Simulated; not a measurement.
Removal energies from the copernicium ion Cn29+, [Xe] 4f14 5d10 5f(5/2: 4, 7/2: 0) 6s1, by Delta-SCF beside the eigenvalue of the level emptied. Calculated with a radial shooting solver on a logarithmic mesh with Libxc functionals: Dirac Kohn-Sham, PBE, spin-unpolarised, spherical densities, finite nucleus; Fermi nuclear charge, rms radius of each element as measured or else 0.836 A^(1/3) + 0.57 fm. Sub-shells are occupied by j as written (lower j first in brackets).

| removed from | final configuration | Delta-SCF (eV) | -eigenvalue (eV) |
|---|---|---|---|
| 6s1/2 | [Xe] 4f14 5d10 5f(5/2: 4, 7/2: 0) | 798.59 | 784.20 |
| 5f5/2 | [Xe] 4f14 5d10 5f(5/2: 3, 7/2: 0) 6s1 | 804.04 | 785.16 |
| 5d5/2 | [Xe] 4f14 5d(3/2: 4, 5/2: 5) 5f(5/2: 4, 7/2: 0) 6s1 | 1002.5 | 982.77 |
| 5d3/2 | [Xe] 4f14 5d(3/2: 3, 5/2: 6) 5f(5/2: 4, 7/2: 0) 6s1 | 1038.6 | 1018.2 |

Time and hardware: 5 timed runs behind this took 0.13 to 0.15 s of wall time each (median 0.14 s), on one thread (processor not recorded).
